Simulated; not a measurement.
Exchange energies: the exact (Fock) value of the Kohn-Sham orbitals and density-functional approximations, as 100 (|E| - |E exact|)/|E exact|, negative where the magnitude is too small. Species: Cf91+ [He] 2s2 2p3; Ba+ [Xe] 6s1; Be [He] 2s2; N [He] 2s2 2p3; Cs [Xe] 6s1. Method: non-relativistic Kohn-Sham, exchange-only B88, spin-polarised, spherical densities, point nucleus; computed with a radial shooting solver on a logarithmic mesh with Libxc functionals. Every spin shell is full or empty, so the densities are truly spherical. Functionals are evaluated on that one density, not self-consistently.

functional          Cf91+       Ba+        Be         N        Cs
exact (hartree)  -123.490  -188.939  -2.65577  -6.56478  -184.005
LDA                 -9.43     -4.65    -13.15    -10.51     -4.69
B88                 -0.31     +0.02     -0.15     +0.06     +0.01
PBE                 -1.02     -0.42     -0.96     -0.60     -0.43
PBEsol              -4.20     -2.19     -5.37     -4.33     -2.21
PW91                -0.63     -0.01     -0.61     -0.22     -0.01
AM05                -7.87     -4.36    -10.32     -8.60     -4.39
SOGGA               -4.29     -2.20     -5.51     -4.43     -2.22
B86b                -0.34     -0.02     -0.09     +0.16     -0.02
EV93                +1.75     -0.38     +4.91     +3.25     -0.38
SCAN                +0.01     +0.13     -0.17     +0.17     +0.14
r2SCAN              -0.23     -0.14     -0.22     +0.06     -0.14
Tao-Mo              -0.33     -0.83     +0.65     +0.46     -0.83
MVS                 -0.48     +0.04     -0.32     -0.10     +0.05

Time and hardware: 5 timed runs behind this took 0.08 to 0.23 s of wall time each (median 0.1 s), on one thread (processor not recorded).
